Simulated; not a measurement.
The numbers below are computed, except where a source is named.
All-electron atom: Be+ in [He] 2s1 (the NIST ground configuration). Level of theory: Dirac Kohn-Sham, PBEsol, spin-unpolarised, spherical densities, finite nucleus; Fermi nuclear charge, rms radius 2.519 fm (a radial shooting solver on a logarithmic mesh with Libxc functionals).

Unscreened Slater integrals over Kohn-Sham orbitals (eV). Large and small components are both included. Empty in this configuration: 2p1/2.

| integral | value |
|---|---|
| F0(2s1/2,2s1/2) | 10.696 |
| F0(2s1/2,1s1/2) | 14.942 |
| G0(2s1/2,1s1/2) | 1.0738 |
| F0(2s1/2,2p1/2) | 10.466 |
| G1(2s1/2,2p1/2) | 6.6264 |
| F0(1s1/2,1s1/2) | 61.160 |
| F0(1s1/2,2p1/2) | 14.344 |
| G1(1s1/2,2p1/2) | 1.2434 |
| F0(2p1/2,2p1/2) | 10.286 |

Timing: the run behind this took 0.03 s of wall time on one thread (processor not recorded).
